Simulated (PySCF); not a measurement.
# Does the structure fit the spectrum?

A compound C7H8P2 gives the data below (simulated from a calculation) and was assigned the structure `[H]/P=P/Cc1ccccc1`.

¹³C{¹H} NMR (computed): δ 216.4 (C), 172.0 (C), 161.5 (CH), 147.2 (CH), 130.4 (CH), 118.1 (CH2), 29.6 (CH3).

¹H NMR (500 MHz, computed): δ 8.99 (m, 1H), 8.56 (m, 1H), 7.18 (m, 1H), 6.52 (m, 1H), 5.69 (m, 1H), 3.19 (m, 3H).

Theoretical values (PySCF 2.14): geometry from PBE0-D3(BJ)/def2-SVP, PBE0/pcSseg-1 with gauge-including orbitals. Fast rotation and ring inversion assumed for equivalent nuclei, no relativistic terms, isolated molecule, one conformer.

References, each an isolated molecule treated in the same way: TMS for ¹H (31.27 ppm) and ¹³C (184.41 ppm).

Q: Compare with the shifts computed for the proposed structure, pairing carbons in order of shift.

A: Atoms are numbered as in `[H]/[P:1]=[P:2]/[CH2:3][c:4]1[cH:5][cH:6][cH:7][cH:8][cH:9]1`. Each H is labelled by its parent atom.

| atom | computed for proposal | given list | difference |
| --- | --- | --- | --- |
| C4 | 140.6 | 216.4 | -75.8 |
| C5 | 135.5 | 172.0 | -36.5 |
| C9 | 135.5 | 161.5 | -26.0 |
| C6 | 134.7 | 147.2 | -12.5 |
| C8 | 134.7 | 130.4 | +4.3 |
| C7 | 132.2 | 118.1 | +14.1 |
| C3 | 55.9 | 29.6 | +26.3 |

The rms difference is 35.5 ppm and the largest -75.8 ppm at C4 (substituted aromatic carbon). The proposal also would give 5 carbon signals, not 7. The carbon types in order of shift don't match either: C, CH, CH, CH, CH, CH, CH2 for the proposal against C, C, CH, CH, CH, CH2, CH3 in the data. The proposal doesn't fit.

Q: Which isomer fits?

A: `C=Cc1ccpc(C)p1`.

1. δC 161.5, 130.4: aromatic CH.
2. δC 147.2: alkene CH; the olefinic region.
3. δC 118.1: terminal =CH2 carbon; as expected for a trigonal carbon in a double bond.
4. δH 8.99, 8.56: hydrogen on an aromatic CH; the ring current deshields protons in the ring plane.

Other isomers checked: c1cpc(C2CC2)cp1 (rms 54.1 ppm).

The data come from this structure; uniqueness wasn't tested.

Splittings by ³¹P in the carbon and heteronuclear signals aren't shown, as no couplings were computed. Shifts are as computed. Against solution values, carbons near 30 ppm lie about +2 ppm off and those near 130 ppm about +5 ppm. Of 1313 compounds with measured shifts, 239 miss one by over three times the rms of a fit or turn the order of signals round; such compounds aren't used in these exercises. No couplings were computed; multiplicities are counted from neighbouring protons, with m where these are inequivalent, close in shift, in a saturated or five-membered ring or joined by F or P, and br s for small geminal =CH2 splittings.

Timing: 3 timed runs behind this (PBE0/pcSseg-1 NMR shielding; inputs of 17 atoms) took 40 to 56 s of wall time each, on one thread of Arm Neoverse V1. The hosts were shared with other jobs, which can slow a run.
